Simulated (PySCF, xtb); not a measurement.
tert-butanol (C₄H₁₀O), SMILES CC(C)(C)O. The values are those of a single conformer.

Harmonic wavenumbers (cm⁻¹) from GFN2-xTB (xtb) at its own minimum, in rising order: 152, 215, 226, 295, 325, 333, 408, 450, 459, 787, 940, 944, 958, 958, 1015, 1029, 1136, 1227, 1235, 1327, 1395, 1397, 1416, 1471, 1489, 1490, 1491, 1497, 1508, 3012, 3018, 3039, 3041, 3043, 3045, 3050, 3052, 3054, 3549.

Q: What does B3LYP-D3(BJ)/def2-SVP run with PySCF give at its own minimum? (An estimate is asked for; the answer gives what the named calculation found.)

A: 210, 268, 279, 315, 342, 346, 420, 466, 473, 759, 910, 925, 948, 950, 1021, 1036, 1158, 1241, 1256, 1352, 1382, 1395, 1408, 1444, 1454, 1458, 1470, 1481, 1490, 3019, 3024, 3039, 3096, 3103, 3121, 3123, 3128, 3131, 3804. Paired by order, the mean absolute difference is 33 cm⁻¹ and the zero-point energies are 83.6 and 84.7 kcal/mol.
